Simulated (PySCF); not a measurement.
BrHg (SMILES [Br][Hg+]), charge +1, singlet, geometry from GFN2-xTB (such geometries of metal compounds can be far from the true shape) (core potentials on Hg); PBE0/def2-SVP, IEF-PCM(water) in PySCF.

A correct input:

Input for PySCF:
```python
from pyscf import gto, scf, dft, solvent

mol = gto.M(
    atom='''
Hg   -0.00000000   -0.00000000   -0.70930791
Br    0.00000000    0.00000000    1.62127522
''',
    basis='def2-svp',
    ecp={'Hg': 'def2-svp'},
    charge=1,
    verbose=4,
)

mf = dft.RKS(mol)
mf.xc = 'pbe0'
mf = mf.PCM()
mf.with_solvent.method = 'IEF-PCM'
mf.with_solvent.eps = 78.3553
mf.kernel()
```

It converges to -2726.85300 Eh.

Edit:
```diff
 mf.with_solvent.method = 'IEF-PCM'
-mf.with_solvent.eps = 78.3553
+mf.with_solvent.eps = 1.78
 mf.kernel()
```

Question: Predict the outcome of the edited job.

Answer: The optical dielectric constant of water was typed for the static one. The run ends without an error, but with the wrong result: -2726.76306 Eh against -2726.85300 Eh for the correct input (56.44 kcal/mol).

Edit:
```diff
 mf.with_solvent.method = 'IEF-PCM'
-mf.with_solvent.eps = 78.3553
+mf.with_solvent.eps = 'water'
 mf.kernel()
```

Question: What does the program do after this edit?

Answer: Eps was given the solvent's name. The program stops before any SCF cycle: `TypeError: unsupported operand type(s) for -: 'str' and 'float'`.
